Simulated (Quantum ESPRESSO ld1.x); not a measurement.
Species: Co4+. Configuration: [Ne] 3s2 3p5.5 3d5.5 (fractional occupations, a model configuration). Method: scalar-relativistic Kohn-Sham, LDA (Slater exchange, Perdew-Zunger correlation), spin-unpolarised, spherical densities, point nucleus; computed with ld1.x of Quantum ESPRESSO 7.5.

Radial electron density D(r) = 4 pi r^2 rho(r):

```
   r/bohr * D(r) (the largest magnitude, 36.5, reaches the edge; | marks zero)
 0.002643 | *
  0.00336 |  *
 0.004237 |   *
 0.005387 |     *
 0.006848 |        *
 0.008636 |            *
  0.01098 |                 *
  0.01384 |                       *
   0.0176 |                               *
   0.0222 |                                      *
  0.02822 |                                            *
  0.03558 |                                                *
  0.04524 |                                               *
  0.05751 |                                           *
  0.07252 |                                       *
   0.0922 |                                      *
   0.1163 |                                           *
   0.1478 |                                                   *
   0.1864 |                                                      *
    0.237 |                                              *
   0.2988 |                                *
   0.3799 |                      *
    0.483 |                      *
   0.6091 |                          *
   0.7743 |                       *
   0.9764 |               *
    1.241 |       *
    1.565 |  *
     1.99 |*
     2.51 *
     3.19 *
```

D(r) has 3 maxima, at r = 0.0392, 0.179, 0.644 bohr, and minima at 0.0851, 0.422 bohr, inside which lie 2.11, 10.76 electrons.

Run time: the calculation behind this took 1.1 s of wall time on one thread (processor not recorded).
